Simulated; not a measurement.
Nudged elastic band run: BFH$_{6}$N$_{2}$O

Input:

```yaml
crystal:
  periodic: [false, false, false]
  atoms:
    - { symbol: B, position_ang: [0.036592, -0.4509, -0.177741] }
    - { symbol: O, position_ang: [-0.140445, -0.607056, 1.175186] }
    - { symbol: H, position_ang: [-1.076195, -0.673326, 1.401894] }
    - { symbol: "N", position_ang: [1.321042, -0.42592, -0.739344] }
    - { symbol: H, position_ang: [2.159434, -0.457631, -0.175766] }
    - { symbol: H, position_ang: [1.473029, -0.22735, -1.718775] }
    - { symbol: F, position_ang: [-1.048182, -0.375827, -0.973596] }
    - { symbol: "N", position_ang: [0.062549, 2.541393, 1.008506] }
    - { symbol: H, position_ang: [0.970585, 2.988359, 1.154516] }
    - { symbol: H, position_ang: [-0.616816, 3.130757, 1.494963] }
    - { symbol: H, position_ang: [0.099907, 1.660899, 1.527158] }
basis:
  gaussian: { orbitals: def2-SVP }
hamiltonian:
  xc: b3lyp
neb:
  order_check: false
  images: 5
  f_tol: 0.05
  max_iterations: 60
  final_atoms:
    - { symbol: B, position_ang: [0.20660674, 0.7511468, -0.38372646] }
    - { symbol: O, position_ang: [-0.30555424, -0.37502167, 2.36701869] }
    - { symbol: H, position_ang: [-1.10717296, -0.62304172, 1.88616896] }
    - { symbol: "N", position_ang: [1.37520483, 0.14043347, -0.87418473] }
    - { symbol: H, position_ang: [1.33668361, -0.76843337, -1.31688276] }
    - { symbol: H, position_ang: [2.30807724, 0.42902493, -0.61296495] }
    - { symbol: F, position_ang: [-0.99220148, 0.21233234, -0.70701908] }
    - { symbol: "N", position_ang: [0.1862767, 1.91032981, 0.45317277] }
    - { symbol: H, position_ang: [1.01950916, 2.45742451, 0.63193856] }
    - { symbol: H, position_ang: [-0.66470889, 2.45738139, 0.51999975] }
    - { symbol: H, position_ang: [-0.1212207, 0.51182152, 2.01348024] }
  initial_path:
    images:
      - { positions_ang: [[0.036592, -0.4509, -0.177741], [-0.140445, -0.607056, 1.175186], [-1.076195, -0.673326, 1.401894], [1.321042, -0.42592, -0.739344], [2.159434, -0.457631, -0.175766], [1.473029, -0.22735, -1.718775], [-1.048182, -0.375827, -0.973596], [0.062549, 2.541393, 1.008506], [0.970585, 2.988359, 1.154516], [-0.616816, 3.130757, 1.494963], [0.099907, 1.660899, 1.527158]] }
      - { positions_ang: [[0.0255249, -0.2965804, -0.12627147], [-0.11351577, -0.41232581, 1.3618544], [-1.04573279, -0.54769437, 1.61258665], [1.33817386, -0.2819011, -0.74290151], [2.05088858, -0.60971226, -0.45176342], [1.59780894, 0.15579921, -1.47692717], [-1.07052178, -0.23611968, -0.89018761], [0.07233351, 2.27836284, 0.87173463], [0.79845887, 2.64172444, 1.29463808], [-0.48440719, 2.93825011, 0.98921069], [0.07248886, 1.47359503, 1.53502773]] }
      - { positions_ang: [[0.01445779, -0.14226081, -0.07480194], [-0.08658654, -0.21759562, 1.54852279], [-1.01527059, -0.42206275, 1.8232793], [1.35530573, -0.13788219, -0.74645901], [1.94234317, -0.76179352, -0.72776084], [1.72258889, 0.53894841, -1.23507934], [-1.09286156, -0.09641236, -0.80677922], [0.08211802, 2.01533267, 0.73496326], [0.62633274, 2.29508988, 1.43476016], [-0.35199838, 2.74574322, 0.48345838], [0.04507073, 1.28629106, 1.54289747]] }
      - { positions_ang: [[0.00339069, 0.01205879, -0.02333241], [-0.05965731, -0.02286543, 1.73519119], [-0.98480838, -0.29643112, 2.03397195], [1.37243759, 0.00613671, -0.75001652], [1.83379775, -0.91387478, -1.00375826], [1.84736883, 0.92209762, -0.99323152], [-1.11520134, 0.04329496, -0.72337083], [0.09190253, 1.75230251, 0.59819189], [0.45420661, 1.94845532, 1.57488224], [-0.21958957, 2.55323633, -0.02229393], [0.01765259, 1.09898709, 1.5507672]] }
      - { positions_ang: [[0.07112937, 0.25842146, -0.14346376], [-0.14162296, -0.14025084, 1.94580036], [-1.02559657, -0.40530132, 1.98470428], [1.37336, 0.05090229, -0.79140592], [1.66809304, -0.86539431, -1.10813309], [2.0009383, 0.75774006, -0.86647599], [-1.07420139, 0.09964075, -0.71792025], [0.12336059, 1.80497827, 0.54985218], [0.64264079, 2.11811172, 1.26056768], [-0.36796268, 2.52128469, 0.15847063], [-0.0286385, 0.90326524, 1.70500488]] }
      - { positions_ang: [[0.13886805, 0.50478413, -0.26359511], [-0.2235886, -0.25763626, 2.15640952], [-1.06638477, -0.51417152, 1.93543662], [1.37428242, 0.09566788, -0.83279532], [1.50238833, -0.81691384, -1.21250793], [2.15450777, 0.59338249, -0.73972047], [-1.03320143, 0.15598654, -0.71246966], [0.15481864, 1.85765404, 0.50151248], [0.83107497, 2.28776811, 0.94625312], [-0.51633579, 2.48933304, 0.33923519], [-0.0749296, 0.70754338, 1.85924256]] }
      - { positions_ang: [[0.20660674, 0.7511468, -0.38372646], [-0.30555424, -0.37502167, 2.36701869], [-1.10717296, -0.62304172, 1.88616896], [1.37520483, 0.14043347, -0.87418473], [1.33668361, -0.76843337, -1.31688276], [2.30807724, 0.42902493, -0.61296495], [-0.99220148, 0.21233234, -0.70701908], [0.1862767, 1.91032981, 0.45317277], [1.01950916, 2.45742451, 0.63193856], [-0.66470889, 2.45738139, 0.51999975], [-0.1212207, 0.51182152, 2.01348024]] }
```

Run as:

```bash
$ dft run input.yaml --threads 2 --pin off --max-ram 3072MiB --backend cpu --events-out ev --progress --plain --runs-dir out
```

Output, in part (warnings, iteration lines, the closing report on the highest movable image, with atoms numbered from 0):

```
NEB end point (image 0): max|allowed force component| = 2.507e-2 eV/Å (the criterion of neb.relax_end_points is 1.000e-2)
NEB end point (image 6): max|allowed force component| = 2.510e-2 eV/Å (the criterion of neb.relax_end_points is 1.000e-2)
NEB iter   1: max|band force component| = 1.465e1 eV/Å  barrier→ = 5.9531 eV  barrier← = 5.6711 eV  Δτ_max = 0.2000 Å  (178 SCF iters)
NEB iter   2: max|band force component| = 2.873e0 eV/Å  barrier→ = 3.4211 eV  barrier← = 3.1391 eV  Δτ_max = 0.2000 Å  (171 SCF iters)
NEB iter   3: max|band force component| = 1.981e0 eV/Å  barrier→ = 2.4775 eV  barrier← = 2.1954 eV  Δτ_max = 0.2000 Å  (154 SCF iters)
NEB iter   4: max|band force component| = 2.321e0 eV/Å  barrier→ = 1.8403 eV  barrier← = 1.5582 eV  Δτ_max = 0.1010 Å  (144 SCF iters)
NEB iter   5: max|band force component| = 2.384e0 eV/Å  barrier→ = 1.4173 eV  barrier← = 1.1352 eV  Δτ_max = 0.0998 Å  (142 SCF iters)
NEB iter   6: max|band force component| = 1.965e0 eV/Å  barrier→ = 1.0536 eV  barrier← = 0.7715 eV  Δτ_max = 0.1991 Å  (143 SCF iters)
NEB iter   7: max|band force component| = 1.694e0 eV/Å  barrier→ = 0.9663 eV  barrier← = 0.6842 eV  Δτ_max = 0.1518 Å  (139 SCF iters)
NEB iter   8: max|band force component| = 4.835e-1 eV/Å  barrier→ = 0.9383 eV  barrier← = 0.6562 eV  CI = image 4  Δτ_max = 0.1793 Å  (142 SCF iters)
NEB iter   9: max|band force component| = 1.973e0 eV/Å  barrier→ = 1.1703 eV  barrier← = 0.8882 eV  CI = image 4  Δτ_max = 0.0907 Å  (140 SCF iters)
NEB iter  10: max|band force component| = 1.434e0 eV/Å  barrier→ = 1.1765 eV  barrier← = 0.8944 eV  CI = image 4  Δτ_max = 0.1801 Å  (145 SCF iters)
NEB iter  11: max|band force component| = 3.873e-1 eV/Å  barrier→ = 1.1840 eV  barrier← = 0.9019 eV  CI = image 4  Δτ_max = 0.1203 Å  (144 SCF iters)
NEB iter  12: max|band force component| = 7.777e-1 eV/Å  barrier→ = 1.2352 eV  barrier← = 0.9532 eV  CI = image 4  Δτ_max = 0.0605 Å  (144 SCF iters)
NEB iter  13: max|band force component| = 1.057e0 eV/Å  barrier→ = 1.2155 eV  barrier← = 0.9334 eV  CI = image 4  Δτ_max = 0.0302 Å  (147 SCF iters)
NEB iter  14: max|band force component| = 6.524e-1 eV/Å  barrier→ = 1.2100 eV  barrier← = 0.9279 eV  CI = image 4  Δτ_max = 0.0606 Å  (150 SCF iters)
NEB iter  15: max|band force component| = 1.051e-1 eV/Å  barrier→ = 1.1954 eV  barrier← = 0.9133 eV  CI = image 4  Δτ_max = 0.1210 Å  (147 SCF iters)
NEB iter  16: max|band force component| = 7.974e-2 eV/Å  barrier→ = 1.1945 eV  barrier← = 0.9125 eV  CI = image 4  Δτ_max = 0.1208 Å  (147 SCF iters)
NEB iter  17: max|band force component| = 8.474e-2 eV/Å  barrier→ = 1.1938 eV  barrier← = 0.9118 eV  CI = image 4  Δτ_max = 0.0605 Å  (141 SCF iters)
NEB iter  18: max|band force component| = 8.291e-2 eV/Å  barrier→ = 1.1932 eV  barrier← = 0.9112 eV  CI = image 4  Δτ_max = 0.0605 Å  (142 SCF iters)
NEB iter  19: max|band force component| = 1.931e-1 eV/Å  barrier→ = 1.1929 eV  barrier← = 0.9108 eV  CI = image 4  Δτ_max = 0.0302 Å  (148 SCF iters)
NEB iter  20: max|band force component| = 7.786e-2 eV/Å  barrier→ = 1.1926 eV  barrier← = 0.9106 eV  CI = image 4  Δτ_max = 0.0608 Å  (149 SCF iters)
NEB iter  21: max|band force component| = 3.102e-1 eV/Å  barrier→ = 1.1925 eV  barrier← = 0.9105 eV  CI = image 4  Δτ_max = 0.0301 Å  (141 SCF iters)
NEB iter  22: max|band force component| = 8.437e-2 eV/Å  barrier→ = 1.1925 eV  barrier← = 0.9105 eV  CI = image 4  Δτ_max = 0.0599 Å  (134 SCF iters)
NEB iter  23: max|band force component| = 1.773e-1 eV/Å  barrier→ = 1.1925 eV  barrier← = 0.9104 eV  CI = image 4  Δτ_max = 0.0170 Å  (132 SCF iters)
NEB iter  24: max|band force component| = 2.607e-2 eV/Å  barrier→ = 1.1925 eV  barrier← = 0.9104 eV  CI = image 4  Δτ_max = 0.0000 Å  (258 SCF iters)
Total energy: -8514.94562261 eV, -312.9184799934 hartree
Atom 0 at     0.172248     0.458292     0.090422 Å, force    -0.001338     0.000217    -0.001338 eV/Å
Atom 1 at    -0.101171    -0.259503     1.520382 Å, force     0.000717    -0.000952     0.000672 eV/Å
Atom 2 at    -0.997670    -0.628107     1.518835 Å, force    -0.000446    -0.000259    -0.000130 eV/Å
Atom 3 at     1.494088     0.068302    -0.410010 Å, force     0.001357    -0.000130     0.000076 eV/Å
Atom 4 at     1.593776    -0.937365    -0.537656 Å, force    -0.000370    -0.000206    -0.000120 eV/Å
Atom 5 at     1.731887     0.513365    -1.295326 Å, force    -0.000259     0.000089    -0.000200 eV/Å
Atom 6 at    -0.981198     0.240110    -0.664938 Å, force     0.001008     0.000148     0.000940 eV/Å
Atom 7 at     0.110815     1.874415     0.768865 Å, force    -0.000731     0.001240    -0.000515 eV/Å
Atom 8 at     0.992669     2.380570     0.820272 Å, force     0.000311    -0.000841     0.000462 eV/Å
Atom 9 at    -0.639277     2.491083     0.460994 Å, force     0.000041    -0.000307     0.000096 eV/Å
Atom 10 at    -0.134666     0.902237     1.705163 Å, force    -0.000289     0.001001     0.000057 eV/Å
Dipole moment:    -0.133835     0.290112     0.129166 e Å
```

It converged. A structure lower than the first end lies on the path between it and the top, so the climb from that side starts below the end, which may itself be a saddle point or a shallow side well. A vibrational analysis at the climbing image gives one clearly imaginary mode, 1190i cm⁻¹: a first-order saddle point. The orbitals stay closed-shell, which can raise the energy where a bond breaks towards radicals; this wasn't checked here.

Final band (atoms are numbered from 1 in the order of the input):

```json
{"image": "0", "path coordinate (Å)": "0.00", "energy (kJ/mol)": "0.0", "B1–O2 (Å)": "1.37", "N8–H11 (Å)": "1.02", "B1–N8 (Å)": "3.22"}
{"image": "1", "path coordinate (Å)": "1.26", "energy (kJ/mol)": "-0.9", "B1–O2 (Å)": "1.37", "N8–H11 (Å)": "1.02", "B1–N8 (Å)": "3.04"}
{"image": "2", "path coordinate (Å)": "2.52", "energy (kJ/mol)": "-0.3", "B1–O2 (Å)": "1.37", "N8–H11 (Å)": "1.02", "B1–N8 (Å)": "2.70"}
{"image": "3", "path coordinate (Å)": "3.78", "energy (kJ/mol)": "8.8", "B1–O2 (Å)": "1.41", "N8–H11 (Å)": "1.02", "B1–N8 (Å)": "1.81"}
{"image": "4", "path coordinate (Å)": "5.04", "energy (kJ/mol)": "115.1", "B1–O2 (Å)": "1.62", "N8–H11 (Å)": "1.37", "B1–N8 (Å)": "1.57"}
{"image": "5", "path coordinate (Å)": "6.05", "energy (kJ/mol)": "54.9", "B1–O2 (Å)": "2.51", "N8–H11 (Å)": "2.01", "B1–N8 (Å)": "1.43"}
{"image": "6", "path coordinate (Å)": "7.06", "energy (kJ/mol)": "27.2", "B1–O2 (Å)": "3.02", "N8–H11 (Å)": "2.12", "B1–N8 (Å)": "1.43"}
```

The run took 4.5 min on 2 threads of Arm Neoverse V1 (shared host), peak memory 0.2 GiB.
